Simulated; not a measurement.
Kinetic energies: the exact non-interacting value of the Kohn-Sham orbitals and orbital-free approximations, as 100 (|E| - |E exact|)/|E exact|, negative where the magnitude is too small. Species: Ga2+ [Ar] 3d10 4s1; Cl2+ [Ne] 3s2 3p3; Ca2+ [Ar]; Re+ [Xe] 4f14 5d5 6s1. Method: non-relativistic Kohn-Sham, exchange-only PBE, spin-polarised, spherical densities, point nucleus; computed with a radial shooting solver on a logarithmic mesh with Libxc functionals. Every spin shell is full or empty, so the densities are truly spherical. Functionals are evaluated on that one density, not self-consistently.

| functional | Ga2+ | Cl2+ | Ca2+ | Re+ |
|---|---|---|---|---|
| exact (hartree) | 1922.20 | 458.068 | 675.945 | 15783.5 |
| Thomas-Fermi | -6.27 | -7.18 | -6.94 | -4.75 |
| von Weizsacker | -51.16 | -40.14 | -43.26 | -63.79 |
| TF + vW/9 | -0.84 | -0.52 | -0.63 | -0.72 |
| TF + vW/5 | +3.50 | +4.80 | +4.41 | +2.49 |
| LC94 | -0.08 | +0.18 | +0.09 | -0.01 |
| APBEK | +0.01 | +0.30 | +0.21 | +0.01 |
| Perdew 92 | -0.83 | -0.51 | -0.62 | -0.72 |
| Pearson | -1.25 | -1.50 | -1.40 | -0.89 |
| LKT | +23.09 | +30.08 | +28.00 | +16.29 |
| PG1 | +18.28 | +24.33 | +22.50 | +12.70 |
| DePristo-Kress | -0.17 | +0.08 | +0.03 | -0.23 |

Cost: 4 timed runs behind this took 0.18 to 0.41 s of wall time each, on one thread (processor not recorded).
